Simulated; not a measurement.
Results of a calculation; reference values are marked as such.
Species: Ra. Configuration: [Rn] 6d0.5 7s1.5 (fractional occupations, a model configuration). Level of theory: scalar-relativistic Kohn-Sham, BLYP, spin-unpolarised, spherical densities, point nucleus (a radial shooting solver on a logarithmic mesh with Libxc functionals).

Radial electron density D(r) = 4 pi r^2 rho(r):

r (bohr)   D(r) (e/bohr)
0.0006673          10.12
0.0007894          12.80
0.0009264          15.96
0.001087           19.81
0.001286           24.72
0.001509           30.35
0.001771           36.99
0.002095           45.13
0.002458           54.01
0.002885           63.92
0.003413           75.21
0.004005           86.42
0.004738           98.09
0.00556            108.3
0.006524           116.9
0.007718           123.0
0.009057           125.4
0.01063            124.3
0.01257            120.1
0.01475            114.8
0.01731            111.0
0.02048            111.7
0.02404            119.3
0.02821            133.4
0.03337            151.7
0.03916            166.0
0.04595            170.6
0.05436            162.3
0.06379            147.1
0.07485            135.6
0.08855            137.6
0.1039             151.3
0.1229             162.4
0.1442             154.1
0.1693             127.9
0.2002             101.8
0.235              97.10
0.2758             108.3
0.3262             113.5
0.3828             97.69
0.4492             69.84
0.5314             46.45
0.6236             36.82
0.7318             33.27
0.8657             27.95
1.016              20.50
1.192              13.91
1.41               9.730
1.655              7.539
1.942              5.762
2.297              3.888
2.696              2.379
3.189              1.356
3.743             0.8522
4.392             0.5925
5.195             0.4054
6.097             0.2525
7.155             0.1326
8.464            0.05448
9.932            0.01897
11.66           0.005453
13.79           0.001228
16.18          0.0002558

D(r) has 4 maxima, at r = 0.00935, 0.0452, 0.126, 0.313 bohr, and minima at 0.0185, 0.0798, 0.224 bohr, inside which lie 1.85, 10.90, 30.09 electrons.

Time and hardware: the run behind this needed 0.18 s on one thread (processor not recorded).
